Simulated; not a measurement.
The numbers below are computed, except where a source is named.
Initial-state core-level shifts of the thorium ion Th+ when its valence configuration changes from [Rn] 6d1 7s2. Level of theory: scalar-relativistic Kohn-Sham, BLYP, spin-unpolarised, spherical densities, finite nucleus; Fermi nuclear charge, rms radius 5.7848 fm (a radial shooting solver on a logarithmic mesh with Libxc functionals). Shifts are changes of the shell-averaged eigenvalues in eV (positive: less bound); the change of the density at the nucleus, which sets a Mossbauer isomer shift, is in e/bohr^3, on a base of 5.731e+06.

valence               3p       4s       4p      6s  density at nucleus
6d1 7s1.5 7p0.5   -0.657   -0.657   -0.657  -0.633               -78.0
6d2 7s1           +1.480   +1.467   +1.466  +1.387              -189.3
6d1.5 7s1.5       +0.757   +0.750   +0.749  +0.706               -97.4
7s2 7p1           -2.927   -2.909   -2.908  -2.728               +50.9
5f1 6d1 7s1       +6.134   +6.070   +6.057  +4.137              -269.6
6d1 7p2           -2.554   -2.554   -2.553  -2.448              -334.6
5f2 6d1          +10.582  +10.491  +10.473  +7.350              -468.0
5f0.5 6d0.5 7s2   +2.519   +2.487   +2.480  +1.462               -50.8
5f0.5 6d1 7s1.5   +3.230   +3.192   +3.185  +2.141              -143.7

Run times: 10 timed runs behind this took 0.18 to 0.2 s of wall time each (median 0.19 s), on one thread (processor not recorded).
